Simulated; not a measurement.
Program: an electronic-structure code.

Input file:

```yaml
crystal:
  periodic: [false, false, false]
  atoms:
    - { symbol: In, position_ang: [0.016941, -0.040915, -0.073736] }
    - { symbol: O, position_ang: [-0.237349, -0.101015, 1.908391] }
    - { symbol: H, position_ang: [-1.12131, -0.187366, 2.174712] }
    - { symbol: Cl, position_ang: [2.071269, 0.051901, -1.140337] }
    - { symbol: Cl, position_ang: [-2.081847, -0.007655, -1.105132] }
basis:
  gaussian: { orbitals: def2-SVP }
hamiltonian:
  xc: hf
md:
  timestep: 0.5
  n_steps: 25
  ensemble: nve
  temperature: 700.0
  initial_velocities: maxwell_boltzmann
  seed: 67264
  dt: 0.5
```

Command:

```bash
$ dft run input.yaml --threads 1 --pin off --max-ram 2048MiB --backend cpu --events-out ev --progress --plain --runs-dir out
```

Does this input run?

The input was rejected before any iteration.

```
Error: YAML parse error: error: line 20 column 3: unknown field `dt`, expected one of timestep, n_steps, ensemble, temperature, temperature_schedule, friction, pressure, stress_2d, fix_cell, beads, quantum_up_to, nose_hoover, initial_velocities, initial_site_velocities, seed, constraints, density_extrapolation, masses
  --> <input>:20:3
   |
18 |   initial_velocities: maxwell_boltzmann
19 |   seed: 67264
20 |   dt: 0.5
   |   ^ unknown field `dt`, expected one of timestep, n_steps, ensemble, temperature, temperature_schedule, friction, pressure, stress_2d, fix_cell, beads, quantum_up_to, nose_hoover, initial_velocities, initial_site_velocities, seed, constraints, density_extrapolation, masses
```

The run behind this (5 atoms in its input) lasted 0.02 s of wall time on one thread of Intel Xeon 6975P-C (Granite Rapids). The host was shared, and the program was a development build.
